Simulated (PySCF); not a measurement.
Spectrum to structure. Method: TDDFT CAM-B3LYP/def2-SVPD, vertical, gas phase, core orbitals frozen in the response (PySCF). Geometries: GFN2-xTB, one conformer each.

```csv
state,E (eV),f
S1,5.09,0.0023
S2,6.69,0.0056
S3,6.84,0.207
S4,7.21,0.0015
S5,7.35,0.092
S6,7.40,0.031
S7,7.76,0.168
S8,7.78,0.029
```

Orbital energies (eV): HOMO-3 -11.03, HOMO-2 -10.61, HOMO-1 -9.53, HOMO -9.38, LUMO 0.06, LUMO+1 0.91, LUMO+2 0.99.

**Question.** Which candidate is it?
A. `C=C[SiH2]C(=O)O`
B. `C=C([SiH3])C=O`
C. `C=C(C=O)[SiH2]SC`
D. `C=C(C=O)[SiH2]S`

**Answer.** A. Its S1, at 5.09 eV, is the highest among the candidates; the nearest of the others has S1 at 3.88 eV. S1 is HOMO→LUMO (57%), HOMO→LUMO+1 (32%). Löwdin shares by element: HOMO oxygen 63%, carbon 14% or more, silicon 11%; LUMO carbon 48%, silicon 18% (atoms not listed hold the other 33%). At the same level the other candidates give, for their lowest levels:
- `C=C(C=O)[SiH2]SC`: 3.82 eV (f 0.002); 4.44 eV (f 0.018); 5.68 eV (f 0.008); 5.90 eV (f 0.019); 5.96 eV (f 0.092); T1 3.33 eV; HOMO -7.99, LUMO -1.07 eV
- `C=C(C=O)[SiH2]S`: 3.88 eV (f 0.001); 5.09 eV (f 0.002); 6.01 eV (f 0.000); 6.10 eV (f 0.014); 6.25 eV (f 0.285); T1 3.36 eV; HOMO -8.68, LUMO -1.17 eV
- `C=C([SiH3])C=O`: 3.83 eV (f 0.001); 5.96 eV (f 0.001); 6.27 eV (f 0.332); 7.02 eV (f 0.000); 7.38 eV (f 0.000); T1 3.31 eV; HOMO -9.21, LUMO -0.94 eV

The values belong to the conformer `[CH2:1]=[CH:2][SiH2:3][C:4](=[O:5])[OH:6]`: C1–C2–Si3–C4 175°, C2–Si3–C4–O5 10°, H–O6–C4–Si3 -179°.
Triplets come from the Tamm–Dancoff approximation.

Timing: 4 timed runs behind this (TDDFT CAM-B3LYP/def2-SVPD; inputs of 11 to 15 atoms) took 19 to 52 s of wall time each, on one thread of various Arm Neoverse and Intel Xeon processors. The hosts were shared, so the times are rough.
